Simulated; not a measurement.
Values are calculated unless marked as measured or tabulated.
Ra80+, configuration [He] 2s2 2p4 (the NIST ground configuration). Level of theory: scalar-relativistic Kohn-Sham, r2SCAN, spin-polarised, spherical densities, finite nucleus; open shells are filled with parallel spins first (spin-orbit coupling, left out, can overturn this in heavy ions); meta-GGA in the generalised Kohn-Sham scheme; Fermi nuclear charge, rms radius 5.7211 fm (a radial shooting solver on a logarithmic mesh with Libxc functionals).

Radial electron density D(r) = 4 pi r^2 rho(r):

| r (bohr) | D(r) (e/bohr) | spin D(r) |
|---|---|---|
| 0.0009653 | 16.20 | 0.000403 |
| 0.001198 | 21.67 | 0.00198 |
| 0.001487 | 28.69 | 0.00557 |
| 0.001831 | 37.14 | 0.0129 |
| 0.002272 | 47.81 | 0.0287 |
| 0.002797 | 59.88 | 0.0592 |
| 0.003472 | 73.92 | 0.122 |
| 0.004274 | 88.07 | 0.239 |
| 0.005305 | 102.0 | 0.472 |
| 0.006584 | 113.1 | 0.909 |
| 0.008106 | 119.0 | 1.67 |
| 0.01006 | 118.2 | 3.05 |
| 0.01239 | 110.6 | 5.25 |
| 0.01537 | 97.97 | 8.82 |
| 0.01893 | 86.37 | 13.7 |
| 0.02349 | 81.26 | 20.3 |
| 0.02916 | 86.66 | 27.4 |
| 0.0359 | 98.13 | 32.8 |
| 0.04455 | 105.4 | 34.4 |
| 0.05485 | 97.35 | 30.6 |
| 0.06808 | 71.68 | 21.9 |
| 0.08382 | 40.76 | 12.3 |
| 0.104 | 16.11 | 4.90 |
| 0.1291 | 4.159 | 1.30 |
| 0.159 | 0.6912 | 0.223 |
| 0.1973 | 0.05740 | 0.0194 |
| 0.2429 | 0.002503 | 0.000894 |

D(r) has 2 maxima, at r = 0.00885, 0.0449 bohr, and minima at 0.0235 bohr, inside which lie 2.12 electrons.

Timing: the calculation behind this took 0.05 s (wall time) on one thread (processor not recorded).
